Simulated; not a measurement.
Program: an electronic-structure code. Geometries: PBE0-D4/def2-TZVP. ΔE: electronic, gas phase. CCSD(T)/CBS adds triple-zeta CCSD(T) − MP2 to the extrapolated MP2 energy (def2 sets, frozen cores). Functionals use def2-TZVPP. B3LYP here is the variant with VWN-RPA as its local correlation; programs differ in this. Elements past krypton have def2 core potentials. For In outer-core shells are correlated without core-valence functions, which leaves a few kJ/mol of doubt a bond. Scalar relativity is left out up to krypton. Each species was taken in one conformer, which may not be the lowest.

Reaction (formal exchange of groups at a Zn–In bond): `[OH][InH][ZnH]` + `CCOCF` → `FC[O][ZnH]` + `C[CH2][InH][OH]`

| level | ΔE (kJ/mol) | difference from CCSD(T)/CBS |
| --- | --- | --- |
| PBE-D4 | -24.4 | 13.9 |
| r2SCAN-D4 | -34.4 | 3.9 |
| B3LYP-D4 | -23.2 | 15.1 |
| ωB97X-V | -29.8 | 8.5 |
| ωB97M-V | -28.3 | 10.0 |
| B2PLYP | -31.3 | 7.0 |
| PBE | -22.6 | 15.7 |
| PBE0 | -19.8 | 18.5 |
| HF/def2-TZVPP | -9.9 | 28.4 |
| CCSD/def2-TZVPP | -35.3 | 3.0 |
| CCSD(T)/CBS | -38.3 | 0 |

Largest T1 diagnostic among the species: 0.017.

In def2-TZVPP, CCSD(T) changes the Hartree–Fock value by −29.3 kJ/mol (the triples alone add −3.9 kJ/mol) and MP2 by −38.1 kJ/mol. The D4 term adds −3.3 kJ/mol with B3LYP and −1.5 kJ/mol with PBE0; it sums over pairs of atoms, weighted by their polarisabilities, and B3LYP, whose exchange is more repulsive, gets the larger term.

Wall times of runs on species here (6 to 12 atoms): PBE-D4/def2-TZVPP single point (4 runs), 1.5 to 2 s each; r2SCAN-D4/def2-TZVPP single point (4 runs), 3 to 4 s each; wB97M-V/def2-TZVPP single point (4 runs), 6 to 8 s each; CCSD(T)/def2-TZVPP single point (2 runs), 81 s to 2.2 min each. They ran on 4 threads of various Arm Neoverse and Intel Xeon processors. The hosts were shared with other jobs. The program was a development build.
